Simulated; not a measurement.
A set of 12 reactions (ligand exchange), with CCSD(T)/CBS values in kJ/mol:

```
                                                                                             reaction      ΔE
                                      `[OH][Ti]([F])([F])[Cl]` + H₂S → `[F][Ti]([F])([SH])[Cl]` + H₂O    33.2
                             `[NH2][Ti]([NH2])([NH2])[OH]` + H–F → `[NH2][Ti]([NH2])([NH2])[F]` + H₂O   -51.1
                                                          `O[Si](O)(F)S` + H–F → `O[Si](O)(F)F` + H₂S   -94.4
                                            `B[SiH](F)[SiH2][SiH3]` + NH₃ → `B[SiH](F)[SiH2]N` + SiH₄   -25.9
                                                             `CB(O)B(O)O` + CH₃OH → `COB(O)O` + `CBO`  -163.3
                                               `C[Si]1(C)C[SiH2]1` + HCl → `C[Si]1(Cl)C[SiH2]1` + CH₄  -100.9
                                       `CBN(C)[SiH3]` + `[OH][Sn][Br]` → `[SiH3][O][Sn][Br]` + `CBNC`   -80.7
                                        `C=[CH][SnH]([Cl])[Cl]` + HCl → `[Cl][SnH]([Cl])[Cl]` + `C=C`   -87.1
                          `C[Se][Ti]([Cl])([Cl])[Se]C` + HCl → `C[Se][Ti]([Cl])([Cl])[Cl]` + `C[SeH]`   -34.3
                                            `[Cl][SnH]([Br])[Br]` + HCl → `[Cl][SnH]([Cl])[Br]` + HBr    16.4
`[SiH3][SiH]([SiH3])[SiH3]` + `[OH][Al]([OH])[Br]` → `[OH][Al]([Br])[O][SiH3]` + `[SiH3][SiH2][SiH3]`   -92.8
                               `CBN(C)[SiH3]` + `[CH2]1[NH][AlH]1` → `[SiH3][N]1[CH2][AlH]1` + `CBNC`   -37.8
```

Calculated with an electronic-structure code (gas phase, PBE0-D4/def2-TZVP geometries, no zero-point term in ΔE). CCSD(T)/CBS adds triple-zeta CCSD(T) − MP2 to the extrapolated MP2 energy (def2 sets, frozen cores). This one scheme is used for every species. Functionals use def2-TZVPP. B3LYP here is the variant with VWN-RPA as its local correlation; programs differ in this. def2 core potentials past Kr. For Br, Se, Sn, Ti outer-core shells are correlated without core-valence functions, which leaves a few kJ/mol of doubt a bond. Scalar relativity is left out up to krypton. One conformer a species, not always the lowest. Close contacts that the SMILES don't draw, and that count in the energies: H···Si 1.63 Å in `C[Si]1(C)C[SiH2]1`; H···Si 1.62 Å in `C[Si]1(Cl)C[SiH2]1`.

Question: Give the mean, mean absolute and largest difference (level minus CCSD(T)/CBS, kJ/mol) for: PBE-D4, PBE0-D4, B2PLYP, PBE, r2SCAN, B3LYP, MP2/def2-TZVPP, SCS-MP2/def2-TZVPP, CCSD(T)/def2-TZVPP, HF/def2-QZVPP, MP2/def2-QZVPP, SCS-MP2/def2-QZVPP, MP2/CBS(def2), CCSD/CBS(def2). (An estimate is asked.)

Answer: Computed: 
```
             level   mean  mean absolute  largest
            PBE-D4    4.8            8.2     28.0
           PBE0-D4    2.2            5.5     18.9
            B2PLYP   -5.0            5.7     -7.8
               PBE    2.3            8.2     24.4
            r2SCAN   -3.4            5.5    -13.6
             B3LYP   -6.8            8.5    -20.7
    MP2/def2-TZVPP   -0.2            3.7     11.7
SCS-MP2/def2-TZVPP   -3.2            5.0    -12.2
CCSD(T)/def2-TZVPP    0.0            2.2      5.4
     HF/def2-QZVPP  -17.4           21.8    -38.2
    MP2/def2-QZVPP   -0.6            3.7     11.4
SCS-MP2/def2-QZVPP   -3.6            4.4    -12.3
     MP2/CBS(def2)   -0.2            4.1     12.2
    CCSD/CBS(def2)   -2.0            3.4      8.2
```

The largest T1 diagnostic in the set is 0.025, for `[F][Ti]([F])([SH])[Cl]` (customary mark 0.02).

CCSD(T)/CBS is a level of theory with its own doubt, and the functionals carry their triple-zeta basis error, so these figures describe this set and don't rank the functionals.

Wall times of runs on species here (2 to 15 atoms): PBE-D4/def2-TZVPP single point (40 runs), 0.2 to 17 s each on 2 to 4 threads, plus one NVIDIA H100 GPU for 2 of the runs; PBE0-D4/def2-TZVPP single point (40 runs), 0.15 to 12 s each on 2 to 4 threads, plus one NVIDIA H100 GPU for 2 of the runs; CCSD(T)/def2-QZVPP single point (11 runs), 0.75 to 87 s each on 2 threads, plus one NVIDIA H100 GPU for 2 of the runs; PBE0-D4/def2-TZVP relaxation (40 runs), 0.6 s to 1.7 min each on 2 to 4 threads, plus one NVIDIA H100 GPU for 3 of the runs; CCSD(T)/def2-TZVPP single point (40 runs), 0.25 s to 13 min each on 2 to 4 threads, plus one NVIDIA H100 GPU for 3 of the runs; PBE0-D4/def2-TZVP vibrational analysis (38 runs), 0.8 s to 4.3 min each on 2 to 4 threads, plus one NVIDIA H100 GPU for 3 of the runs. They ran on various AMD EPYC, Arm Neoverse and Intel Xeon processors (where recorded). Some hosts and some GPUs were shared with other jobs. The program was a development build.
